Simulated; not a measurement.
Ideal-gas functions of `C[SiH](F)F` at 298.15 K and 1 bar, from a frequency run at PBE0-D4/def2-TZVP.

Molar mass 82.12 g/mol, point group Cs (symmetry number 1), electronic degeneracy 1, moments of inertia 74.568, 83.126, 135.616 u Å². Harmonic wavenumbers (cm⁻¹, unscaled): 142, 223, 279, 338, 673, 743, 776, 849, 858, 935, 968, 1287, 1442, 1444, 2269, 3055, 3142, 3144.

Use S(trans) = R[1.5 ln M + 2.5 ln T − 1.1517]; rotational temperatures θ = 24.2544 K / I; S(rot) = R[ln(√π/σ · √(T³/θAθBθC)) + 1.5]; for each mode x = 1.438777 ν̃/T, S = R[x/(eˣ − 1) − ln(1 − e⁻ˣ)] and H = RT x/(eˣ − 1); 1 cm⁻¹ = 0.0119627 kJ/mol; R = 8.31446 J/(mol·K).

Problem. By hand: the entropy, in J/(mol·K).

Solution. Translation 163.8. Rotation: θ = 0.3253, 0.2918, 0.1788 K, giving 105.2. Vibration, mode by mode: 11.62, 8.09, 6.44, 5.11, 1.42, 1.08, 0.95, 0.72, 0.69, 0.51, 0.45, 0.12, 0.06, 0.06, 0.00, 0.00, 0.00, 0.00, in all 37.3. Electronic 0.0. Sum 306.3 J/(mol·K).

Problem. By hand: H − E and G − E in kJ/mol, counted from the electronic energy.

Solution. Zero-point energy ½ × 22567 × 0.0119627 = 135.0; thermal vibration 6.7; translation, rotation and pV give 4 RT = 9.9. H − E = 151.6 kJ/mol, and G − E = 151.6 − 298.15 × 306.3/1000 = 60.3 kJ/mol.

Vibration gives 12 % of the entropy, 11.6 J/(mol·K) of it from the mode under 150 cm⁻¹: soft modes count most, and the harmonic formula is weakest for them.

Wall-clock times of runs on this molecule (8 atoms): PBE0-D4/def2-TZVP relaxation, 25 s; PBE0-D4/def2-TZVP vibrational analysis, 2.1 min. They ran on 2 threads of AMD EPYC 7R13. The hosts were shared, and the program was a development build.
